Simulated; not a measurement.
Ionisation ladder of plutonium, from Pu88+ to Pu93+. Each ion is in the ground configuration listed by NIST, and IE = E(next ion) - E(this ion), with E = 0 for the bare nucleus. Method: scalar-relativistic Kohn-Sham, r2SCAN, spin-polarised, spherical densities, finite nucleus; open shells are filled with parallel spins first (spin-orbit coupling, left out, can overturn this in heavy ions); meta-GGA in the generalised Kohn-Sham scheme; Fermi nuclear charge, rms radius 5.8948 fm; computed with a radial shooting solver on a logarithmic mesh with Libxc functionals.

species,configuration,E (hartree),"IE, Delta-SCF (eV)",-e(HOMO) (eV),HOMO,"IE, NIST (eV)",kind,error (eV)
Pu88+,[He] 2s2 2p2,-14861.7191,29546,29339,2p up,32800,theory,-3254.3
Pu89+,[He] 2s2 2p1,-13775.9338,29972,29772,2p up,33400,theory,-3427.6
Pu90+,[He] 2s2,-12674.4698,34249,34102,2s,34100,theory,+148.9
Pu91+,[He] 2s1,-11415.8473,34718,34566,2s up,34626,theory,+91.9
Pu92+,[He],-10139.9971,136965,136314,1s,136305,theory,+660.1
Pu93+,1s1,-5106.6197,138958,138302,1s up,138640,theory,+318.0

Reference values: NIST Atomic Spectra Database (exp. = measured, semi-emp. = semi-empirical, theory = theoretical value adopted there). Errors are taken from the NIST values before rounding. The ionisation energy per charge of the ion left behind rises most, in proportion, at Pu92+ ([He]), from 377.37 to 1472.7 eV. Open shells are spherical and high-spin; term and fine-structure splittings are not resolved. Spin-orbit splitting is averaged out at the scalar-relativistic level.

Cost: 6 timed runs behind this needed 0.02 to 0.07 s of wall time each (median 0.05 s), on one thread (processor not recorded).
